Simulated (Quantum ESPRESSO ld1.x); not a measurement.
All-electron atom: Cm3+ in [Rn] 5f7. Calculated with ld1.x of Quantum ESPRESSO 7.5: scalar-relativistic Kohn-Sham, LDA (Slater exchange, Perdew-Zunger correlation), spin-polarised, spherical densities, point nucleus; open shells are filled with parallel spins first.

Normalised radial functions P(r) = r R(r), r in bohr:

| r | 6s up | 5f down |
|---|---|---|
| 0.0008117 | 0.0701 | 0.0000 |
| 0.00126 | 0.0907 | 0.0000 |
| 0.001957 | 0.1133 | 0.0000 |
| 0.003039 | 0.1337 | 0.0000 |
| 0.004718 | 0.1425 | 0.0000 |
| 0.007267 | 0.1240 | 0.0001 |
| 0.01128 | 0.0575 | 0.0003 |
| 0.01752 | -0.0636 | 0.0012 |
| 0.02721 | -0.1889 | 0.0055 |
| 0.04224 | -0.1777 | 0.0222 |
| 0.06559 | 0.0783 | 0.0767 |
| 0.1018 | 0.2964 | 0.2116 |
| 0.1581 | -0.0527 | 0.4175 |
| 0.2455 | -0.4014 | 0.4786 |
| 0.3812 | 0.2766 | 0.0730 |
| 0.5872 | 0.4633 | -0.6272 |
| 0.9118 | -0.6841 | -0.9686 |
| 1.416 | -0.9819 | -0.7414 |
| 2.198 | -0.3526 | -0.3582 |
| 3.413 | -0.0355 | -0.1009 |
| 5.3 | -0.0006 | -0.0117 |

6s up: eigenvalue -81.785 eV, 5 radial nodes at r = 0.0142, 0.0590, 0.152, 0.333, 0.716 bohr, <r> = 1.33 bohr, 90 % of the charge inside 1.89 bohr. 5f down (empty): eigenvalue -28.637 eV, 1 radial node at r = 0.400 bohr, <r> = 1.22 bohr, 90 % of the charge inside 1.97 bohr.

Cost: the run behind this took 0.96 s on one thread (processor not recorded).
